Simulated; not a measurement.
All-electron atom: Cm XLVII in [Kr] 4d10 4f4. All-electron calculation, scalar-relativistic Kohn-Sham, LB94 model potential, spin-polarised, spherical densities, finite nucleus; open shells are filled with parallel spins first (spin-orbit coupling, left out, can overturn this in heavy ions); Fermi nuclear charge, rms radius 5.8153 fm. Program: a radial shooting solver on a logarithmic mesh with Libxc functionals.

Unscreened Slater integrals over Kohn-Sham orbitals (hartree). They are taken over the spin-up orbitals. Empty in this configuration: 5s.

integral     value
F0(4f,4f)   3.1707
F2(4f,4f)   1.6972
F4(4f,4f)   1.1122
F6(4f,4f)  0.81529
F0(4f,4d)   3.0072
F2(4f,4d)   1.4955
F4(4f,4d)  0.97001
G1(4f,4d)   1.5165
G3(4f,4d)   1.0517
G5(4f,4d)  0.77437
F0(4f,4p)   3.0169
F2(4f,4p)   1.5205
G2(4f,4p)   1.1974
G4(4f,4p)  0.88114
F0(4f,4s)   3.1267
G3(4f,4s)   1.1130
F0(4f,5s)   2.1071
G3(4f,5s)  0.22635
F0(4d,4d)   2.9184
F2(4d,4d)   1.4861
F4(4d,4d)   1.0108
F0(4d,4p)   2.9236
F2(4d,4p)   1.4969
G1(4d,4p)   1.8679
G3(4d,4p)   1.1939
F0(4d,4s)   3.0137
G2(4d,4s)   1.5006
F0(4d,5s)   2.0756
G2(4d,5s)  0.25271
F0(4p,4p)   2.9369
F2(4p,4p)   1.5281
F0(4p,4s)   3.0259
G1(4p,4s)   2.0188
F0(4p,5s)   2.0788
G1(4p,5s)  0.21987
F0(4s,4s)   3.1280
F0(4s,5s)   2.1076
G0(4s,5s)  0.15864
F0(5s,5s)   1.7581

Derived for the open shells (J is the average intra-shell exchange parameter used in DFT+U). 4f: F4/F2 = 0.655, F6/F2 = 0.480, J = (286 F2 + 195 F4 + 250 F6)/6435 = 0.1408 hartree.

Timing: the calculation behind this took 0.2 s (wall time) on one thread (processor not recorded).
